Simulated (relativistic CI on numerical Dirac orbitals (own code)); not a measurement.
Cm3+ (5f7) in a crystal field

Calculated by Dirac-Coulomb-Breit CI, separate exchange-only KLI orbitals for each configuration, a model potential for QED, valence Slater integrals scaled by 0.8, one configuration in a parametric crystal field (own radial code).

Field parameters in Wybourne normalisation; cubic f-shell fields have B⁴₄ = √(5/14) B⁴₀ and B⁶₄ = −√(7/2) B⁶₀. The field is a parameter set, without covalency.

S is read from ⟨S²⟩ = S(S + 1).

Powder χT (cm³ K mol⁻¹) by Van Vleck's formula, with temperature-independent terms:

```csv
Field,2 K,5 K,10 K,20 K,50 K,100 K,200 K,300 K
"Oh, B40 = -1090, B60 = -1210 cm⁻¹",4.87,6.77,7.23,7.34,7.37,7.37,7.37,7.37
"Oh, B40 = -1340, B60 = 1310 cm⁻¹",6.41,6.98,7.23,7.33,7.36,7.37,7.37,7.37
```

Problem. For Oh, B40 = -1090, B60 = -1210 cm⁻¹: what effective moment follows at 300 K?

Solution. μ_eff = √(8χT) = 7.68 μB. The LS value g√(J(J + 1)) of the free ion's 8S°_7/2 level is 7.94 μB. The level holds only 80 % of that term, so intermediate coupling accounts for much of any difference.
